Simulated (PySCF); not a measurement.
An unknown gives this computed stick spectrum. Level of theory: TDDFT wB97X-D/def2-SVPD, vertical, gas phase, core orbitals frozen in the response in PySCF. Geometries: GFN2-xTB, one conformer each.

| state | ν̃ (cm⁻¹) | f | main configurations (H = HOMO, L = LUMO) |
| --- | --- | --- | --- |
| S1 | 53920 | 0.0038 | H-1→L+2 (92%) |
| S2 | 54400 | 0.0003 | H→L (85%) |
| S3 | 54910 | 0.183 | H→L+2 (95%) |
| S4 | 59490 | 0.0085 | H→L+5 (47%), H-2→L+2 (37%), H→L+8 (11%) |
| S5 | 59740 | 0.0015 | H→L+1 (43%), H→L+4 (40%) |
| S6 | 61840 | 0.0029 | H→L+4 (43%), H→L+1 (20%), H→L+3 (10%) |
| S7 | 63240 | 0.0000 | H-1→L+5 (34%), H-1→L+8 (30%), H-3→L+2 (28%) |
| S8 | 64430 | 0.010 | H-1→L (76%) |

Triplets computed (Tamm–Dancoff): 4.80, 6.12, 6.26 eV.

Question: Which structure fits?
A. `C=C[C@@H]1CCNC1`
B. `N#C[SiH2][SiH2][Si@@H](N)S`
C. `COc1ncnn1[SiH3]`
D. `CS[SiH2][SiH2][SiH2]C#N`

Answer: C. Its S1, at 6.68 eV, is the highest among the candidates; the nearest of the others has S1 at 6.30 eV. S1 is HOMO-1→LUMO+2 (92%). Löwdin shares by element: HOMO nitrogen 40% or more, oxygen 18%, carbon 15% or more (atoms not listed hold the other 26%); LUMO silicon 42%, hydrogen 33% or more (atoms not listed hold the other 25%). At the same level the other candidates give, for their lowest levels:
- `CS[SiH2][SiH2][SiH2]C#N`: 5.30 eV (f 0.008); 5.64 eV (f 0.001); 5.91 eV (f 0.009); 6.56 eV (f 0.007); 6.60 eV (f 0.001); T1 5.07 eV; HOMO -8.79, LUMO 0.50 eV
- `N#C[SiH2][SiH2][Si@@H](N)S`: 5.37 eV (f 0.044); 5.80 eV (f 0.005); 5.89 eV (f 0.017); 6.20 eV (f 0.012); 6.33 eV (f 0.008); T1 4.99 eV; HOMO -9.10, LUMO 0.47 eV
- `C=C[C@@H]1CCNC1`: 6.30 eV (f 0.009); 7.02 eV (f 0.007); 7.37 eV (f 0.253); 7.45 eV (f 0.021); 7.68 eV (f 0.162); T1 4.64 eV; HOMO -8.50, LUMO 2.01 eV

Shape of the structure used: `[CH3:1][O:2][c:3]1[n:4][cH:5][n:6][n:7]1[SiH3:8]`: C1–O2–C3–N4 0°.

Timing: 4 timed runs behind this (TDDFT wB97X-D/def2-SVPD; inputs of 15 to 18 atoms) took 47 s to 2.3 min of wall time each, on one thread of various Arm Neoverse and Intel Xeon processors (where recorded). Some hosts were shared with other jobs.
